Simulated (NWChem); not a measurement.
Molecule: B2H6; SMILES of its parts B.B

```xyz
8

B      0.0000     0.8812     0.0000
B      0.0000    -0.8812     0.0000
H      0.0000     0.0000     0.9937
H      1.0513     1.4670     0.0000
H     -1.0513     1.4670     0.0000
H      0.0000     0.0000    -0.9937
H      1.0513    -1.4670     0.0000
H     -1.0513    -1.4670     0.0000
```
Atoms are numbered in this order, from 1.

Program: NWChem. Pople sets run with spherical d functions. Structure relaxed at the PBE0/def2-SVP level. Ions are spin-unrestricted doublets at the neutral geometry; other ion states weren't tried.

| level | vertical ionisation energy, ΔSCF (eV) | −ε(HOMO) (eV) | ΔSCF minus −ε(HOMO) (eV) |
|---|---|---|---|
| B3LYP/6-31+G* | 11.73 | 9.03 | 2.70 |
| PBE/6-31+G* | 11.29 | 7.79 | 3.50 |
| r2SCAN/6-31+G* | 11.50 | 8.14 | 3.36 |
| M06-2X/6-31+G* | 12.03 | 10.54 | 1.49 |
| CAM-B3LYP/6-31+G* | 11.97 | 10.68 | 1.29 |
